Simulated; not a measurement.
Task: These are the eigenvalues of the occupied orbitals of an atom or ion with whole-number occupations (hartree). Calculated with a radial shooting solver on a logarithmic mesh with Libxc functionals: Dirac Kohn-Sham, BLYP, spin-unpolarised, spherical densities, finite nucleus; Fermi nuclear charge, rms radius of each element as measured or else 0.836 A^(1/3) + 0.57 fm.

| orbital | eigenvalue |
|---|---|
| 1s1/2 | -5925.131 |
| 2s1/2 | -1171.698 |
| 2p1/2 | -1137.910 |
| 2p3/2 | -859.6139 |
| 3s1/2 | -311.7719 |
| 3p1/2 | -295.6677 |
| 3p3/2 | -229.3821 |
| 3d3/2 | -204.1152 |
| 3d5/2 | -191.9154 |
| 4s1/2 | -89.30249 |
| 4p1/2 | -81.62872 |
| 4p3/2 | -63.23606 |
| 4d3/2 | -51.20023 |
| 4d5/2 | -48.04041 |
| 4f5/2 | -32.19333 |
| 4f7/2 | -31.29029 |
| 5s1/2 | -25.36524 |
| 5p1/2 | -22.07312 |
| 5p3/2 | -17.05588 |
| 5d3/2 | -12.22620 |
| 5d5/2 | -11.48317 |
| 6s1/2 | -7.83533 |
| 6p1/2 | -6.69255 |
| 5f5/2 | -5.92213 |
| 5f7/2 | -5.78049 |
| 6p3/2 | -5.61034 |

Which element is it, and in what charge state? The configuration may be excited.

Result: Z = 105, dubnium, charge +9: Db9+ in [Hg] 5f(5/2: 5, 7/2: 6) 6p(1/2: 2, 3/2: 3). The list shows which subshells hold electrons but not how many an open one holds; the 1s level, -5925.1 hartree, gives Z - s = 108.9 by -(Z - s)^2/2, which with screening and relativity narrows Z to a few neighbours, and the depths of the outer levels then fix element, charge and occupations together.

The calculation behind this took 0.24 s of wall time on one thread (processor not recorded).
